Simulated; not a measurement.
CuCp(CO) (C6H5CuO), relaxed as a singlet with RKS PBE-D4/def2-SVP, starting from the GFN2-xTB geometry. Force threshold 0.02 eV/Å.

Start:

```xyz
13

Cu   -0.812    0.068   -0.639
C     0.254    0.985    0.972
C     1.115    0.851   -0.140
C     1.238   -0.525   -0.433
C     0.453   -1.242    0.496
C    -0.155   -0.309    1.365
H     0.018    1.903    1.481
H     1.651    1.650   -0.624
H     1.882   -0.955   -1.181
H     0.393   -2.313    0.580
H    -0.758   -0.546    2.224
C    -2.188    0.179   -1.705
O    -3.093    0.254   -2.397
```

```json
{"step": "1", "energy (eV)": "-52962.6976", "largest force component (eV/Å)": "1.735", "SCF passes": "21"}
{"step": "2", "energy (eV)": "-52962.8371", "largest force component (eV/Å)": "0.365", "SCF passes": "23"}
{"step": "3", "energy (eV)": "-52962.8535", "largest force component (eV/Å)": "0.790", "SCF passes": "23"}
{"step": "4", "energy (eV)": "-52962.8603", "largest force component (eV/Å)": "0.035", "SCF passes": "23"}
{"step": "5", "energy (eV)": "-52962.8604", "largest force component (eV/Å)": "0.010", "SCF passes": "24"}
```

Force components are those of the run's own axes.

End:

| atom | x (Å) | y (Å) | z (Å) |
| --- | --- | --- | --- |
| Cu1 | -0.827 | 0.067 | -0.647 |
| C2 | 0.284 | 0.999 | 1.008 |
| C3 | 1.157 | 0.863 | -0.122 |
| C4 | 1.279 | -0.534 | -0.423 |
| C5 | 0.482 | -1.262 | 0.522 |
| C6 | -0.133 | -0.315 | 1.407 |
| H7 | -0.004 | 1.941 | 1.491 |
| H8 | 1.652 | 1.683 | -0.656 |
| H9 | 1.884 | -0.970 | -1.227 |
| H10 | 0.371 | -2.353 | 0.567 |
| H11 | -0.796 | -0.554 | 2.247 |
| C12 | -2.218 | 0.180 | -1.730 |
| O13 | -3.130 | 0.254 | -2.437 |

By distances, no bond broke or formed. The bond that changes most is Cu1–C2, from 2.14 to 2.20 Å (atoms count from 1).

No frequencies were taken in this run, so the end may be a saddle point.

It took 19 s on 4 threads of Intel Xeon on a shared host.
